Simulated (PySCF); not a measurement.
C$_{7}$H$_{8}$, charge +1, doublet, geometry from GFN2-xTB (a state made from the parent by changing its charge; the spin is typed, not shown lowest); PySCF with PBE/6-31G, SS(V)PE(tetrahydrofuran).

Input for PySCF:
```python
from pyscf import gto, scf, dft, solvent

mol = gto.M(
    atom='''
C    -2.366530   -0.088812    0.075370
C    -0.910108   -0.043246   -0.045476
C    -0.140973   -1.225889    0.120750
C     1.226722   -1.153665    0.206655
C     1.867173    0.080875    0.018153
C     1.126048    1.261590   -0.146228
C    -0.242048    1.195319   -0.233187
H    -2.796951    0.864442    0.379662
H    -2.711748   -0.903599    0.712469
H    -2.774286   -0.305433   -0.925021
H    -0.646111   -2.176311    0.213291
H     1.811709   -2.045368    0.374759
H     2.944586    0.111898   -0.076851
H     1.634606    2.208806   -0.245315
H    -0.823503    2.088536   -0.409219
''',
    basis='6-31g',
    charge=1,
    spin=1,
    verbose=4,
)

mf = dft.UKS(mol)
mf.xc = 'pbe'
mf = mf.PCM()
mf.with_solvent.method = 'SS(V)PE'
mf.with_solvent.eps = 7.4257
mf.kernel()
```

What the program printed (banner, timings and long lists left out):

```
PySCF version 2.14.0

[INPUT] verbose = 4
[INPUT] num. atoms = 15
[INPUT] num. electrons = 49
[INPUT] charge = 1
[INPUT] spin (= nelec alpha-beta = 2S) = 1
[INPUT] symmetry False subgroup None
[INPUT] Mole.unit = angstrom
[INPUT] Symbol           X                Y                Z      unit          X                Y                Z       unit  Magmom
[INPUT]  1 C     -2.366530000000  -0.088812000000   0.075370000000 AA   -4.472093565567  -0.167830356575   0.142428658008 Bohr   0.0
[INPUT]  2 C     -0.910108000000  -0.043246000000  -0.045476000000 AA   -1.719854863776  -0.081723095983  -0.085937185241 Bohr   0.0
[INPUT]  3 C     -0.140973000000  -1.225889000000   0.120750000000 AA   -0.266400360958  -2.316594469117   0.228184429541 Bohr   0.0
[INPUT]  4 C      1.226722000000  -1.153665000000   0.206655000000 AA    2.318168610979  -2.180110889496   0.390521352272 Bohr   0.0
[INPUT]  5 C      1.867173000000   0.080875000000   0.018153000000 AA    3.528445597183   0.152831600324   0.034304198339 Bohr   0.0
[INPUT]  6 C      1.126048000000   1.261590000000  -0.146228000000 AA    2.127922323114   2.384059581490  -0.276330871743 Bohr   0.0
[INPUT]  7 C     -0.242048000000   1.195319000000  -0.233187000000 AA   -0.457404428999   2.258825541489  -0.440659565809 Bohr   0.0
[INPUT]  8 H     -2.796951000000   0.864442000000   0.379662000000 AA   -5.285471373828   1.633558630571   0.717457199905 Bohr   0.0
[INPUT]  9 H     -2.711748000000  -0.903599000000   0.712469000000 AA   -5.124461038837  -1.707554636431   1.346371282243 Bohr   0.0
[INPUT] 10 H     -2.774286000000  -0.305433000000  -0.925021000000 AA   -5.242640731215  -0.577184719404  -1.748036349471 Bohr   0.0
[INPUT] 11 H     -0.646111000000  -2.176311000000   0.213291000000 AA   -1.220972836069  -4.112631751878   0.403061574835 Bohr   0.0
[INPUT] 12 H      1.811709000000  -2.045368000000   0.374759000000 AA    3.423633827410  -3.865185343949   0.708191872716 Bohr   0.0
[INPUT] 13 H      2.944586000000   0.111898000000  -0.076851000000 AA    5.564461090229   0.211456573887  -0.145227342399 Bohr   0.0
[INPUT] 14 H      1.634606000000   2.208806000000  -0.245315000000 AA    3.088957661571   4.174038402296  -0.463578164248 Bohr   0.0
[INPUT] 15 H     -0.823503000000   2.088536000000  -0.409219000000 AA   -1.556195132758   3.946761041295  -0.773311834968 Bohr   0.0

nuclear repulsion = 270.037387667797
number of shells = 51
number of NR pGTOs = 186
number of NR cGTOs = 79
basis = 6-31g
ecp = {}

******** <class 'pyscf.solvent._attach_solvent.PCMUKS'> ********
method = PCMUKS
initial guess = minao
damping factor = 0
level_shift factor = 0
DIIS = <class 'pyscf.scf.diis.CDIIS'>
diis_start_cycle = 1
diis_space = 8
diis_damp = 0
SCF conv_tol = 1e-09
SCF conv_tol_grad = None
SCF max_cycles = 50
direct_scf = True
direct_scf_tol = 1e-13
number electrons alpha = 25  beta = 24
XC library pyscf.dft.libxc version 7.1.2
    S. Lehtola, C. Steigemann, M. J. T. Oliveira, and M. A. L. Marques,  SoftwareX 7, 1–5 (2018)
XC functionals = pbe
    J. P. Perdew, K. Burke, and M. Ernzerhof,  Phys. Rev. Lett. 77, 3865 (1996)
    J. P. Perdew, K. Burke, and M. Ernzerhof,  Phys. Rev. Lett. 78, 1396 (1997)
    J. P. Perdew, K. Burke, and M. Ernzerhof,  Phys. Rev. Lett. 77, 3865 (1996)
    J. P. Perdew, K. Burke, and M. Ernzerhof,  Phys. Rev. Lett. 78, 1396 (1997)
radial grids:
    Treutler-Ahlrichs [JCP 102, 346 (1995); DOI:10.1063/1.469408] (M4) radial grids

becke partition: Becke, JCP 88, 2547 (1988); DOI:10.1063/1.454033
pruning grids: <function nwchem_prune>
grids dens level: 3
symmetrized grids: False
atomic radii adjust function: <function treutler_atomic_radii_adjust>
small_rho_cutoff = 0
******** <class 'pyscf.solvent.pcm.PCM'> (In testing) ********

WARN: PCM is an experimental feature. It is still in testing.
Features and APIs may be changed in the future.

lebedev_order = 29 (302 grids per sphere)
eps = 7.4257
frozen = False
Set gradient conv threshold to 3.16228e-05
tot grids = 177296
PCM E_diel = -0.000277746529806479
Solvent Energy = -0.000277746529806479
init E= -271.895125140191

PCM E_diel = -0.0681750767775636
Solvent Energy = -0.0681750767775636
cycle= 1 E= -270.862354913701  delta_E= 1.03  |g|= 0.254  |ddm|= 2.67
PCM E_diel = -0.0671890567210756
Solvent Energy = -0.0671890567210756
cycle= 2 E= -270.833472024078  delta_E= 0.0289  |g|= 0.345  |ddm|= 0.571
PCM E_diel = -0.0679336784246937
Solvent Energy = -0.0679336784246937
cycle= 3 E= -270.89579055303  delta_E= -0.0623  |g|= 0.0593  |ddm|= 0.329
PCM E_diel = -0.067459343881997
Solvent Energy = -0.067459343881997
cycle= 4 E= -270.897230955009  delta_E= -0.00144  |g|= 0.0313  |ddm|= 0.0901
PCM E_diel = -0.0676071369276026
Solvent Energy = -0.0676071369276026
cycle= 5 E= -270.897786482105  delta_E= -0.000556  |g|= 0.0119  |ddm|= 0.0438
PCM E_diel = -0.0675640110730273
Solvent Energy = -0.0675640110730273
cycle= 6 E= -270.897880107301  delta_E= -9.36e-05  |g|= 0.00136  |ddm|= 0.0157
PCM E_diel = -0.0675603096429651
Solvent Energy = -0.0675603096429651
cycle= 7 E= -270.897881725573  delta_E= -1.62e-06  |g|= 0.000868  |ddm|= 0.00357
PCM E_diel = -0.0675624246864371
Solvent Energy = -0.0675624246864371
cycle= 8 E= -270.89788217764  delta_E= -4.52e-07  |g|= 0.000317  |ddm|= 0.00137
PCM E_diel = -0.0675621175145011
Solvent Energy = -0.0675621175145011
cycle= 9 E= -270.897882240899  delta_E= -6.33e-08  |g|= 0.000184  |ddm|= 0.000686
PCM E_diel = -0.067562117352624
Solvent Energy = -0.067562117352624
cycle= 10 E= -270.897882259845  delta_E= -1.89e-08  |g|= 5.98e-05  |ddm|= 0.000321
PCM E_diel = -0.067562015981788
Solvent Energy = -0.067562015981788
cycle= 11 E= -270.897882262961  delta_E= -3.12e-09  |g|= 1.29e-05  |ddm|= 0.000122
PCM E_diel = -0.0675620652554918
Solvent Energy = -0.0675620652554918
cycle= 12 E= -270.897882263151  delta_E= -1.9e-10  |g|= 1.29e-05  |ddm|= 4.19e-05
PCM E_diel = -0.0675619696167605
Solvent Energy = -0.0675619696167605
Extra cycle  E= -270.897882262905  delta_E= 2.47e-10  |g|= 2.42e-05  |ddm|= 4.29e-05
converged SCF energy = -270.897882262905  <S^2> = 0.75482226  2S+1 = 2.0048165
```
